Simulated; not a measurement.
Exchange energies: the exact (Fock) value of the Kohn-Sham orbitals and density-functional approximations, as 100 (|E| - |E exact|)/|E exact|, negative where the magnitude is too small. Species: Ra [Rn] 7s2; O+ [He] 2s2 2p3. Method: non-relativistic Kohn-Sham, r2SCAN, spin-polarised, spherical densities, point nucleus; meta-GGA in the generalised Kohn-Sham scheme; computed with a radial shooting solver on a logarithmic mesh with Libxc functionals. Every spin shell is full or empty, so the densities are truly spherical. Functionals are evaluated on that one density, not self-consistently.

functional             Ra        O+
exact (hartree)  -401.334  -7.90295
LDA                 -3.70    -10.43
B88                 +0.01     -0.17
PBE                 -0.38     -0.84
revPBE              -0.31     -0.03
OPTX                +1.94     -0.07
WC                  -0.64     -2.38
AM05                -3.52     -8.59
SOGGA               -1.79     -4.54
EV93                -0.59     +2.78
MS2                 -0.71     +0.32
Tao-Mo              -0.88     +0.21
TASK                -1.80     -2.56
MVS                 +0.03     -0.24

Run times: of two timed runs behind this, the shorter took 0.07 s of wall time and the longer 0.22 s, on one thread (processor not recorded).
